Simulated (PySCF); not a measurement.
C4H9O, charge -1, singlet, at a GFN2-xTB geometry (a state made from the parent by changing its charge); MP2/3-21G in PySCF.

The PySCF input:
```python
from pyscf import gto, scf, mp

mol = gto.M(
    atom='''
C     2.332188   -0.102224    0.030007
C     0.870629   -0.440326   -0.248995
C    -0.058866    0.758330   -0.162425
C    -1.563589    0.264713   -0.208188
O    -1.904385   -0.581487    0.711625
H     2.700374    0.631651   -0.688668
H     2.440838    0.319133    1.028525
H     2.962160   -0.991019   -0.037132
H     0.501031   -1.168336    0.476973
H     0.784252   -0.890412   -1.243046
H     0.098950    1.271254    0.790926
H     0.134277    1.469103   -0.976678
H    -2.173948    1.249276   -0.213414
H    -1.695027   -0.121713   -1.292883
''',
    basis='3-21g',
    charge=-1,
    spin=0,
    verbose=4,
)

mf = scf.RHF(mol)
mf.kernel()

pt = mp.MP2(mf, frozen=5)
pt.kernel()
print('E(MP2) = %.10f' % pt.e_tot)
```

What the program printed (banner, timings and long lists left out):

```
PySCF version 2.14.0

[INPUT] verbose = 4
[INPUT] num. atoms = 14
[INPUT] num. electrons = 42
[INPUT] charge = -1
[INPUT] spin (= nelec alpha-beta = 2S) = 0
[INPUT] symmetry False subgroup None
[INPUT] Mole.unit = angstrom
[INPUT] Symbol           X                Y                Z      unit          X                Y                Z       unit  Magmom
[INPUT]  1 C      2.332188000000  -0.102224000000   0.030007000000 AA    4.407196590997  -0.193175363358   0.056705011820 Bohr   0.0
[INPUT]  2 C      0.870629000000  -0.440326000000  -0.248995000000 AA    1.645250366104  -0.832095545525  -0.470532356386 Bohr   0.0
[INPUT]  3 C     -0.058866000000   0.758330000000  -0.162425000000 AA   -0.111240618049   1.433036012041  -0.306938765782 Bohr   0.0
[INPUT]  4 C     -1.563589000000   0.264713000000  -0.208188000000 AA   -2.954754981383   0.500235071612  -0.393418302421 Bohr   0.0
[INPUT]  5 O     -1.904385000000  -0.581487000000   0.711625000000 AA   -3.598766085730  -1.098851174995   1.344776353394 Bohr   0.0
[INPUT]  6 H      2.700374000000   0.631651000000  -0.688668000000 AA    5.102967293896   1.193647396308  -1.301393910752 Bohr   0.0
[INPUT]  7 H      2.440838000000   0.319133000000   1.028525000000 AA    4.612515334431   0.603073967311   1.943630562268 Bohr   0.0
[INPUT]  8 H      2.962160000000  -0.991019000000  -0.037132000000 AA    5.597671137142  -1.872754494240  -0.070169310457 Bohr   0.0
[INPUT]  9 H      0.501031000000  -1.168336000000   0.476973000000 AA    0.946811369917  -2.207835061470   0.901348338812 Bohr   0.0
[INPUT] 10 H      0.784252000000  -0.890412000000  -1.243046000000 AA    1.482021492642  -1.682634818026  -2.349016500236 Bohr   0.0
[INPUT] 11 H      0.098950000000   1.271254000000   0.790926000000 AA    0.186988400026   2.402321894758   1.494633524798 Bohr   0.0
[INPUT] 12 H      0.134277000000   1.469103000000  -0.976678000000 AA    0.253746754828   2.776202318777  -1.845653931888 Bohr   0.0
[INPUT] 13 H     -2.173948000000   1.249276000000  -0.213414000000 AA   -4.108166329046   2.360789493992  -0.403294011148 Bohr   0.0
[INPUT] 14 H     -1.695027000000  -0.121713000000  -1.292883000000 AA   -3.203136803743  -0.230004235799  -2.443194781106 Bohr   0.0

nuclear repulsion = 179.180693083986
number of shells = 43
number of NR pGTOs = 102
number of NR cGTOs = 63
basis = 3-21g
ecp = {}

******** <class 'pyscf.scf.hf.RHF'> ********
method = RHF
initial guess = minao
damping factor = 0
level_shift factor = 0
DIIS = <class 'pyscf.scf.diis.CDIIS'>
diis_start_cycle = 1
diis_space = 8
diis_damp = 0
SCF conv_tol = 1e-09
SCF conv_tol_grad = None
SCF max_cycles = 50
direct_scf = True
direct_scf_tol = 1e-13
Set gradient conv threshold to 3.16228e-05
Initial guess from minao.
init E= -230.743716774413
  HOMO = -0.272138490468157  LUMO = 0.185556622193245  gap/eV = 12.45452
cycle= 1 E= -230.055322007649  delta_E= 0.688  |g|= 0.798  |ddm|= 3.25
  HOMO = 0.101800191062253  LUMO = 0.396422977459023  gap/eV = 8.01709
cycle= 2 E= -230.145944016253  delta_E= -0.0906  |g|= 0.54  |ddm|= 1.87
  HOMO = -0.053457509321564  LUMO = 0.41110157799402  gap/eV = 12.64130
cycle= 3 E= -230.196964320248  delta_E= -0.051  |g|= 0.0513  |ddm|= 0.792
  HOMO = -0.0645695636120352  LUMO = 0.417411206973098  gap/eV = 13.11536
cycle= 4 E= -230.197965837415  delta_E= -0.001  |g|= 0.0119  |ddm|= 0.0943
  HOMO = -0.0627072259655009  LUMO = 0.417210990770186  gap/eV = 13.05924
cycle= 5 E= -230.198020190483  delta_E= -5.44e-05  |g|= 0.00432  |ddm|= 0.0231
  HOMO = -0.0628349683004027  LUMO = 0.417249405652877  gap/eV = 13.06376
cycle= 6 E= -230.198031244736  delta_E= -1.11e-05  |g|= 0.00108  |ddm|= 0.0147
  HOMO = -0.062940011912776  LUMO = 0.417283059900854  gap/eV = 13.06754
cycle= 7 E= -230.198032083022  delta_E= -8.38e-07  |g|= 0.000197  |ddm|= 0.00445
  HOMO = -0.0629317254647238  LUMO = 0.417304008455345  gap/eV = 13.06788
cycle= 8 E= -230.198032105249  delta_E= -2.22e-08  |g|= 5.38e-05  |ddm|= 0.000671
  HOMO = -0.06293950406122  LUMO = 0.417300433932974  gap/eV = 13.06799
cycle= 9 E= -230.1980321066  delta_E= -1.35e-09  |g|= 1.07e-05  |ddm|= 0.000161
  HOMO = -0.0629369369627874  LUMO = 0.417299565372274  gap/eV = 13.06790
cycle= 10 E= -230.19803210668  delta_E= -8.02e-11  |g|= 2.09e-06  |ddm|= 4.44e-05
  HOMO = -0.0629367401463141  LUMO = 0.417299554085065  gap/eV = 13.06790
Extra cycle  E= -230.198032106682  delta_E= -1.88e-12  |g|= 8.96e-07  |ddm|= 6.28e-06
converged SCF energy = -230.198032106682

******** <class 'pyscf.mp.mp2.RMP2'> ********
nocc = 16, nmo = 58
frozen orbitals 5
E(RMP2) = -230.68712410728  E_corr = -0.489092000597284
E(SCS-RMP2) = -230.689649760864  E_corr = -0.491617654181976
E_corr(same-spin) = -0.109953169078575
E_corr(oppo-spin) = -0.379138831518709
E(MP2) = -230.6871241073
```
